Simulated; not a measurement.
Ionisation ladder of gallium, from Ga22+ to Ga30+. Each ion is in the ground configuration listed by NIST, and IE = E(next ion) - E(this ion), with E = 0 for the bare nucleus. Calculated with a radial shooting solver on a logarithmic mesh with Libxc functionals: non-relativistic Kohn-Sham, LDA (Slater exchange, Perdew-Wang correlation), spin-unpolarised, spherical densities, point nucleus.

| species | configuration | E (hartree) | IE, Delta-SCF (eV) | -e(HOMO) (eV) | HOMO | <r> HOMO (bohr) | IE, NIST (eV) | kind | error (eV) |
|---|---|---|---|---|---|---|---|---|---|
| Ga22+ | [He] 2s2 2p5 | -1589.04193 | 2132.0 | 2070.4 | 2p | 0.185 | 2129 | semi-emp. | +3.0 |
| Ga23+ | [He] 2s2 2p4 | -1510.69070 | 2256.8 | 2194.0 | 2p | 0.182 | 2258 | semi-emp. | -1.2 |
| Ga24+ | [He] 2s2 2p3 | -1427.75530 | 2383.6 | 2319.9 | 2p | 0.180 | 2391 | semi-emp. | -7.4 |
| Ga25+ | [He] 2s2 2p2 | -1340.15863 | 2512.2 | 2447.7 | 2p | 0.177 | 2544 | semi-emp. | -31.7 |
| Ga26+ | [He] 2s2 2p1 | -1247.83640 | 2641.9 | 2577.0 | 2p | 0.175 | 2683 | semi-emp. | -41.1 |
| Ga27+ | [He] 2s2 | -1150.74754 | 2825.8 | 2771.7 | 2s | 0.204 | 2868 | semi-emp. | -42.2 |
| Ga28+ | [He] 2s1 | -1046.90262 | 2928.4 | 2879.2 | 2s | 0.202 | 2984.4 | theory | -56.0 |
| Ga29+ | [He] | -939.28568 | 12564.7 | 12334.0 | 1s | 0.0491 | 12696.6 | theory | -131.9 |
| Ga30+ | 1s1 | -477.54130 | 12994.6 | 12791.8 | 1s | 0.0486 | 13239.5 | theory | -244.9 |

Reference values: NIST Atomic Spectra Database (exp. = measured, semi-emp. = semi-empirical, theory = theoretical value adopted there). The ionisation energy per charge of the ion left behind rises most, in proportion, at Ga29+ ([He]), from 100.98 to 418.82 eV. Against the entries that are not theoretical the mean signed error is -0.7 % and the largest -1.5 %. Relativity is left out here; it binds the outer s electron of Ga30+ more strongly by about 180 eV or 1.3 % (one-electron estimate). Spin polarisation and multiplet splitting are left out, so open shells lie too high by an amount that depends on their filling.

Beside tabulated values, note that spin-unpolarised runs miss the spin-polarisation part of the exchange energy of open shells.

Timing: 9 timed runs behind this took 0.01 to 0.03 s of wall time each (median 0.03 s), on one thread (processor not recorded).
